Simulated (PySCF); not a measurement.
Computed structure and properties of ReO3(CN)

System: ReO3(CN) (singlet); start: displaced along the imaginary mode (Cs). Method: PySCF 2.14.0, RKS B3LYP, Re def2-SVP with ECP60, O def2-SVP, C def2-SVP, N def2-SVP; non-relativistic Hamiltonian with scalar-relativistic core potentials where named; density fitting; no spin-orbit coupling.

Input of the relaxation:

```python
mol = gto.M(atom='''
Re     0.00000     0.28749     0.00835
O      1.59135    -0.42182    -0.20017
O      0.00000     1.98548     0.11063
O     -1.59135    -0.42182    -0.20017
C      0.00000    -2.14160     0.25000
N      0.00000    -3.30731     0.00515''',
    basis={'Re': 'def2-SVP', 'O': 'def2-SVP', 'C': 'def2-SVP', 'N': 'def2-SVP'},
    ecp={'Re': 'def2-SVP'},
    charge=0, spin=0)
mf = dft.RKS(mol, xc='B3LYP')
mf.grids.atom_grid = (50, 194)
mf = mf.density_fit()  # fitting sets: Re def2-universal-JKFIT, O def2-universal-JKFIT, C def2-universal-JKFIT, N def2-universal-JKFIT
mf.conv_tol = 1e-08; mf.max_cycle = 55
mf.kernel(dm0)  # dm0: converged density of the start geometry
# quasi-Newton relaxation in Cartesian coordinates to a largest gradient under 0.00045 Eh/bohr, steps kept in the point group
```

Run from Python with OMP_NUM_THREADS=2; the lines above give its settings. Where DIIS fails, smearing, a level shift and second-order steps follow.
It took 74 s on 2 threads of Intel(R) Xeon(R) 6975P-C (Granite Rapids), on a shared host, from the converged density of the start.

Course of the relaxation:

```
step  energy above end (eV)  largest force component within the symmetry (eV/Å)
   0                 4.7323                                               2.732
   1                 3.8959                                               3.457
   2                 3.0249                                               9.076
   3                 2.6370                                              11.197
   4                 2.1731                                               5.434
   5                 1.7601                                               3.444
   6                 1.3390                                               1.908
   7                 0.9005                                               1.655
  19                 0.0077                                               0.430
  20                 0.0024                                               0.166
  21                 0.0004                                               0.073
  22                 0.0001                                               0.028
  23                 0.0000                                               0.023
  24                 0.0000                                               0.022
```
(The steps between are left out.)

Relaxed geometry (C3v):

```xyz
6

Re    0.0000   -0.0954   -0.2385
O     1.4044    0.0788   -1.1862
O     0.0000    0.9990    1.0667
O    -1.4044    0.0788   -1.1862
C     0.0000   -2.0018    0.5383
N     0.0000   -3.0789    0.9797
```

| contact | Å |
| --- | --- |
| Re1–O2 (O) | 1.703 |
| Re1–O3 (O) | 1.703 |
| Re1–O4 (O) | 1.703 |
| Re1–C5 (CN) | 2.059 |

On the finer grid (75, 302):

The HOMO is -10.36 eV, the LUMO is -4.58 eV and the dipole about the centre of mass is 0.73 D. The set of Mulliken populations of Re1 outside the core potential is s 2.47, p 6.36, d 4.71, f 0.20 and the D3(BJ) dispersion energy (not in the energies) is -0.304 eV.

| atom | Mulliken (e) | Löwdin (e) | spin (e) |
| --- | --- | --- | --- |
| Re1 | 1.25 | 0.38 | 0.00 |
| O2 | -0.30 | -0.09 | 0.00 |
| O3 | -0.30 | -0.09 | 0.00 |
| O4 | -0.30 | -0.09 | 0.00 |
| C5 | -0.37 | -0.17 | 0.00 |
| N6 | 0.00 | 0.04 | 0.00 |

On the grid (50, 194), as all that follows. Harmonic modes: a minimum; lowest 132 cm⁻¹ (negative: unstable), highest 2294 cm⁻¹, zero-point energy 0.476 eV.

Rigid scan of O along the line from its metal:

(distance to O2 (Å), energy (eV)): (1.40, 4.447), (1.50, 1.621), (1.60, 0.335), (1.70, 0.000), (1.80, 0.235), (1.90, 0.795), (2.00, 1.524), (2.15, 2.727)

Taking off one CN (charge -1, singlet; the rest: singlet) in vacuum, both parts rigid, costs 11.74 eV; the small basis without counterpoise inflates it. Most of it is the attraction of opposite charges; other ways to part are cheaper, and one spin state was tried for the rest.

Rigid scan of CN along the line from its metal:

distance to C5 (Å), energy (eV) and a bar:
```
     1.76      1.311 #########
     1.86      0.499 ####
     1.96      0.108 #
     2.06      0.000 
     2.16      0.081 #
     2.26      0.285 ##
     2.46      0.889 ######
     2.76      1.930 ##############
     3.16      3.151 ######################
     3.66      4.226 ##############################
```

One start shape was tried, so this needn't be the lowest isomer.
